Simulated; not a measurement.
Reactions of C$_{2}$H$_{2}$FNSe, SMILES `N=C=C(F)[SeH]`.

Gas-phase electronic energies from the program, PBE0-D4/def2-TZVP geometries. CCSD(T)/CBS is the MP2 limit (def2-TZVPP, def2-QZVPP) plus CCSD(T) − MP2 in def2-TZVPP, frozen cores. This one scheme is used for every species, atoms too. Functionals use def2-TZVPP. No spin–orbit coupling; open shells (•) take unrestricted orbitals. Spin–orbit coupling would lower the free atoms: a little for C, F; clearly for Se. Bonds to Se are less sure, by a few kJ/mol each and by 10 to 20 or more in all where they break to atoms, as the def2 sets lack core-valence functions. Scalar relativity is left out up to krypton. One conformer a species, not always the lowest.

```csv
reaction,PBE-D4 (kJ/mol),MP2/CBS(def2) (kJ/mol),ωB97X-V (kJ/mol)
`N=C=C(F)[SeH]` + H₂ → `N=C=CF` + H₂Se,-43,-46,-58
`N=C=C(F)[SeH]` + `OC(O)(F)[SiH3]` → `OC(F)([SiH3])[SeH]` + `N=C=C(O)F`,46,54,51
`N=C=C(F)[SeH]` → 2 C• + F• + 2 H• + N• + Se•,2799,2710,2633
`N=C=C(F)[SeH]` + `FC1C=N1` → `FC1([SeH])C=N1` + `N=C=CF`,19,15,14
`N=C=C(F)[SeH]` + SiH₄ → `N=C=C(F)[SiH3]` + H₂Se,-39,-47,-47
```

Problem. Give the CCSD(T)/CBS values in the same order. (Estimate.)

Solution. The calculation gave: -57, 49, 2613, 13, -50 kJ/mol.

Largest T1 diagnostic: 0.015, for `N=C=C(F)[SiH3]`.

Wall-clock times of runs on species here (2 to 10 atoms): PBE0-D4/def2-TZVPP single point (11 runs), 0.05 to 3.8 s each; CCSD(T)/def2-TZVPP single point (11 runs), 0.1 s to 3.1 min each. They ran on 2 to 4 threads of various AMD EPYC, Arm Neoverse and Intel Xeon processors (where recorded). Some hosts were shared with other jobs. The program was a development build.
